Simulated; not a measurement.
Species: Ba4+. Configuration: [Kr] 4d10 5s2 5p4.

All-electron calculation, scalar-relativistic Kohn-Sham, exchange-only LDA, spin-polarised, spherical densities, point nucleus; open shells are filled with parallel spins first (spin-orbit coupling, left out, can overturn this in heavy ions). Program: a radial shooting solver on a logarithmic mesh with Libxc functionals.

Energy parts (hartree):
| part | energy |
|---|---|
| total | -8120.4419 |
| kinetic | 8574.9523 |
| electron-nucleus | -19589.6160 |
| Hartree | 3078.9256 |
| exchange | -184.7039 |

Orbitals (lengths in bohr, moments of r in powers of bohr; <r^-3> diverges for s and p1/2):
orbital  occ.  eigenvalue (hartree)  <r^-3>   <1/r>      <r>
1s up       1             -1369.226       -   60.65  0.02560
1s down     1             -1369.221       -   60.65  0.02560
2s up       1             -217.6330       -   13.95   0.1098
2s down     1             -217.6301       -   13.95   0.1098
2p up       3             -195.3995    7019   13.27  0.09623
2p down     3             -195.3953    7019   13.27  0.09623
3s up       1             -47.02578       -   5.036   0.2924
3s down     1             -47.02114       -   5.036   0.2924
3p up       3             -39.89735    1379   4.779   0.2903
3p down     3             -39.89231    1379   4.780   0.2903
3d up       5             -29.51509   189.8   4.533   0.2668
3d down     5             -29.51037   189.8   4.533   0.2667
4s up       1             -10.33387       -   2.087   0.6740
4s down     1             -10.32359       -   2.088   0.6737
4p up       3              -8.03086   290.9   1.922   0.7156
4p down     3              -8.01934   291.2   1.924   0.7150
4d up       5              -4.68563   32.14   1.658   0.7995
4d down     5              -4.66926   32.30   1.662   0.7969
5s up       1              -2.56725       -  0.8386    1.577
5s down     1              -2.49194       -  0.8431    1.572
5p up       3              -1.97058   47.29  0.7341    1.780
5p down     1              -1.89240   47.48  0.7341    1.784

The highest occupied level is 5p down at -51.495 eV. The density falls to 0.001 e/bohr^3 at r = 3.40 bohr. Summed over all electrons, <r^2> = 33.41 bohr^2, which gives a Langevin (diamagnetic) susceptibility term of -26.5 x 10^-6 cm^3/mol.

The calculation behind this took 0.28 s on one thread (processor not recorded).
